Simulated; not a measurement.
Gas-phase electronic energies from the program, PBE0-D4/def2-TZVP geometries. CCSD(T)/CBS adds triple-zeta CCSD(T) − MP2 to the extrapolated MP2 energy (def2 sets, frozen cores). DFT in def2-TZVPP. Elements past krypton have def2 core potentials. For Te outer-core shells are correlated without core-valence functions, which leaves a few kJ/mol of doubt a bond. Scalar relativity is left out up to krypton. Each species was taken in one conformer, which may not be the lowest.

`O[C](F)(Cl)[ZnH]` + H₂Te → `OC(F)(Cl)[TeH]` + `[ZnH2]`  (substitution at a C–Zn bond)

```tsv
level	ΔE (kcal/mol)
CAM-B3LYP-D4	12.2
PBE-QIDH	11.8
CAM-B3LYP	13.2
MP2/CBS(def2)	9.7
```

(1) What does CCSD(T)/CBS give? (An estimate is asked.)

Largest T1 diagnostic among the species: 0.016.

Answers

(1) The program gave: +11.1 kcal/mol. The listed levels differ from it by 1.1, 0.7, 2.1, -1.4 kcal/mol.

The D4 term adds −1.7 kcal/mol with B3LYP and −0.9 kcal/mol with PBE0; it sums over pairs of atoms, weighted by their polarisabilities, and B3LYP, whose exchange is more repulsive, gets the larger term. In def2-TZVPP, CCSD(T) changes the Hartree–Fock value by −2.9 kcal/mol (the triples alone add −0.7 kcal/mol) and MP2 by −4.3 kcal/mol. At CCSD(T), def2-SVP lies +3.3 kcal/mol from the extrapolated value and def2-TZVPP +0.6 kcal/mol.

CCSD(T)/CBS has its own doubt, a few kJ/mol and more with outer-core shells, so smaller differences from it don't rank the levels.

B3LYP here is the variant with VWN-RPA as its local correlation; programs differ in this.

Wall times of runs on species here (3 to 7 atoms): PBE0-D4/def2-TZVPP single point (4 runs), 0.25 to 3.2 s each; CCSD(T)/def2-SVP single point (2 runs), 0.25 to 2.6 s each; PBE0-D4/def2-TZVP relaxation (4 runs), 1.4 to 45 s each; PBE0-D4/def2-TZVP vibrational analysis (4 runs), 1.5 s to 1.9 min each. They ran on 2 to 4 threads of Arm Neoverse V1 or Intel Xeon 6975P-C (where recorded). Some hosts were shared with other jobs. The program was a development build.
